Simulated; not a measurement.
(Me2Ga-mu-CCH)2 (C₈H₁₄Ga₂). The state is a singlet with charge 0. Geometry PBE-D4/def2-SVP; atoms count from 1.

Cartesian coordinates in Å:
```
Ga -0.2155 1.4182 0.1088
C 1.3879 2.5003 -0.3118
C -2.0528 1.9125 0.6553
C -0.4358 0.0515 -1.5077
C -0.7792 0.0894 -2.6986
Ga 0.2149 -1.4178 -0.1095
C -1.3834 -2.5085 0.3082
C 2.0553 -1.9039 -0.6533
C 0.4291 -0.0524 1.5087
C 0.7683 -0.0899 2.7008
H 2.2420 1.8392 -0.5559
H 1.6642 3.1301 0.5575
H 1.1891 3.1584 -1.1814
H -2.5263 2.5473 -0.1204
H -2.6686 1.0026 0.7927
H -2.0302 2.4732 1.6113
H -1.0792 0.1209 -3.7404
H -1.1711 -3.1916 1.1550
H -2.2317 -1.8534 0.5858
H -1.6758 -3.1128 -0.5740
H 2.6536 -0.9905 -0.8381
H 2.0344 -2.5081 -1.5826
H 2.5471 -2.4941 0.1459
H 1.0637 -0.1207 3.7438
```

Question: Estimate the Mulliken populations from the PBE0/def2-TZVP orbitals of the program.

Answer: 
| atom | charge (e) |
| --- | --- |
| Ga1 | 0.20 |
| C2 | -0.50 |
| C3 | -0.50 |
| C4 | -0.13 |
| C5 | -0.09 |
| Ga6 | 0.20 |
| C7 | -0.50 |
| C8 | -0.50 |
| C9 | -0.13 |
| C10 | -0.09 |
| H11 | 0.14 |
| H12 | 0.14 |
| H13 | 0.14 |
| H14 | 0.14 |
| H15 | 0.14 |
| H16 | 0.14 |
| H17 | 0.19 |
| H18 | 0.14 |
| H19 | 0.14 |
| H20 | 0.14 |
| H21 | 0.14 |
| H22 | 0.14 |
| H23 | 0.14 |
| H24 | 0.19 |
Mulliken values depend strongly on the basis.

Question: And the Mayer bond orders between heavy atoms (over 0.3)?

Answer: Ga1–C2 0.97 (1.98 Å); Ga1–C3 0.97 (1.98 Å); Ga1–C4 0.55 (2.13 Å); Ga1–C9 0.55 (2.13 Å); C4–C5 2.42 (1.24 Å); C4–Ga6 0.55 (2.13 Å); Ga6–C7 0.97 (1.98 Å); Ga6–C8 0.97 (1.98 Å); Ga6–C9 0.55 (2.13 Å); C9–C10 2.42 (1.24 Å).
